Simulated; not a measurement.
```yaml
crystal:
  periodic: [false, false, false]
  atoms:
    - {symbol: N, position_ang: [1.825876, 0.189729, -0.497681]}
    - {symbol: C, position_ang: [1.511102, 0.338241, 1.675163]}
    - {symbol: F, position_ang: [1.211102, 0.038241, 1.625163]}
    - {symbol: Si, position_ang: [-0.984919, -0.105753, 0.044680]}
    - {symbol: H, position_ang: [1.479446, 0.197906, -1.453109]}
    - {symbol: H, position_ang: [-1.675812, 1.015734, 0.724151]}
    - {symbol: H, position_ang: [-1.212701, -0.056098, -1.420078]}
    - {symbol: H, position_ang: [-1.438923, -1.400648, 0.605029]}
basis:
  gaussian: {orbitals: def2-SVP}
magnetization: {spin_polarized: true, initial_magnetization: 2}
hamiltonian: {xc: {name: r2SCAN0}, dispersion: d3bjatm}
```

```sh
$ dft run in.yaml --threads 2 --pin off --events-out ev --progress --plain --max-ram 4352MiB
```

Shortened log:

```
Functional definition: r2SCAN0
791 factors; integrals over basis functions are off by at most 1.2e-3 eV
mean field evaluation 1: about -12885.8649 eV, gradient 5.4e1 eV
mean field evaluation 2: about -12882.0572 eV, gradient 5.0e1 eV
mean field evaluation 4: about -12894.1793 eV, gradient 2.3e0 eV
mean field evaluation 8: about -12894.7369 eV, gradient 1.3e0 eV
mean field evaluation 16: about -12894.7466 eV, gradient 5.7e-4 eV
a density is far from that of the atoms, so the factors are made again for it
825 factors; integrals over basis functions are off by at most 1.2e-3 eV
mean field evaluation 32: about -12894.7466 eV, gradient 7.9e-6 eV
mean field -12894.74656805 eV, -473.8731960026 hartree, gradient 7.9e-6 eV, S^2 2.019360; 0 other end points of the search recorded, 0 dependent functions left out
reference -12894.74657578 eV, -473.8731962868 hartree; 21, 19 occupied and 59, 61 virtual orbitals, 825 factors
Total energy: -12894.79800020 eV, -473.8750860995 hartree
```

In this input one atom was put on top of another. The run converged. The result belongs to that input, not to the molecule as meant.
